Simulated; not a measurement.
Values are calculated unless marked as measured or tabulated.
All-electron atom: Lu LIV in [Ne] 3s1 3p6 3d1 (not the ground configuration). Level of theory: scalar-relativistic Kohn-Sham, PBE, spin-polarised, spherical densities, point nucleus; open shells are filled with parallel spins first (spin-orbit coupling, left out, can overturn this in heavy ions) (a radial shooting solver on a logarithmic mesh with Libxc functionals).

Local quantities along the radius. ELF = 1/(1 + alpha^2) is the electron localisation function; alpha = (tau - tau_W)/tau_unif compares the Pauli kinetic energy density with that of the uniform gas (summed over spins); -r V(r) is the screened charge that the Kohn-Sham potential of spin up presents (atomic units). tau is taken from the large components.

r (bohr)     ELF    alpha  -r V(r)
0.0007903  0.999  0.02360    70.83
0.0008769  0.999  0.02380    70.80
0.0009808  0.999  0.02411    70.77
0.001088   0.999  0.02449    70.73
0.001217   0.999  0.02499    70.69
0.001351   0.999  0.02557    70.65
0.001511   0.999  0.02634    70.61
0.001676   0.999  0.02719    70.55
0.001875   0.999  0.02830    70.49
0.002081   0.999  0.02954    70.43
0.002327   0.999  0.03113    70.36
0.002582   0.999  0.03291    70.28
0.002888   0.999  0.03521    70.19
0.003205   0.999  0.03778    70.09
0.003585   0.998  0.04113    69.98
0.003977   0.998  0.04493    69.86
0.004449   0.998  0.04996    69.73
0.004936   0.997  0.05574    69.59
0.005521   0.996  0.06353    69.42
0.006127   0.995  0.07268    69.25
0.006853   0.993  0.08530    69.05
0.007604   0.990   0.1005    68.84
0.008505   0.985   0.1220    68.60
0.009437   0.978   0.1485    68.36
0.01056    0.966   0.1871    68.07
0.01171    0.947   0.2358    67.79
0.0131     0.914   0.3077    67.45
0.01454    0.863   0.3989    67.12
0.01626    0.780   0.5314    66.73
0.01804    0.677   0.6913    66.35
0.02018    0.553   0.8997    65.91
0.02239    0.450    1.106    65.47
0.02504    0.375    1.292    64.97
0.02779    0.346    1.375    64.48
0.03108    0.360    1.332    63.93
0.03449    0.415    1.188    63.41
0.03858    0.508   0.9842    62.84
0.0428     0.607   0.8041    62.29
0.04788    0.702   0.6520    61.68
0.05312    0.763   0.5568    61.10
0.05942    0.798   0.5027    60.46
0.06593    0.801   0.4992    59.87
0.07375    0.760   0.5612    59.23
0.08183    0.661   0.7158    58.63
0.09153    0.474    1.052    58.01
0.1016     0.297    1.539    57.44
0.1136     0.201    1.997    56.85
0.126      0.210    1.939    56.37
0.141      0.331    1.422    55.94
0.1564     0.524   0.9539    55.57
0.175      0.701   0.6525    55.18
0.1942     0.787   0.5208    54.84
0.2172     0.816   0.4755    54.50
0.241      0.802   0.4964    54.22
0.2695     0.744   0.5873    53.95
0.2991     0.632   0.7638    53.75
0.3345     0.437    1.136    53.63
0.3712     0.229    1.835    53.58
0.4151     0.076    3.493    53.51
0.4606     0.019    7.231    53.39
0.5152     0.003    18.45    53.26
0.5717     0.000    51.48    53.16
0.6395     0.000    187.2    53.09

On this mesh the ELF has minima near r = 0.028, 0.11 bohr, which separate the shells, and maxima near 0.066 (0.80), 0.22 (0.82).

Self-consistent cycle (total energy in hartree, residual of the potential): 1: -11734.77188, 1e+02; 2: -11750.67750, 7e+01; 3: -11762.63325, 5e-01; 4: -11762.69375, 2e-01; 5: -11762.68351, 6e-03; 6: -11762.68370, 4e-05; 7: -11762.68370, 5e-06; 8: -11762.68370, 2e-06; 9: -11762.68370, 1e-06; 10: -11762.68370, 6e-07; 11: -11762.68370, 3e-07; 12: -11762.68370, 7e-09.

The calculation behind this took 0.11 s on one thread of Arm Neoverse V2. The host was shared with other jobs.
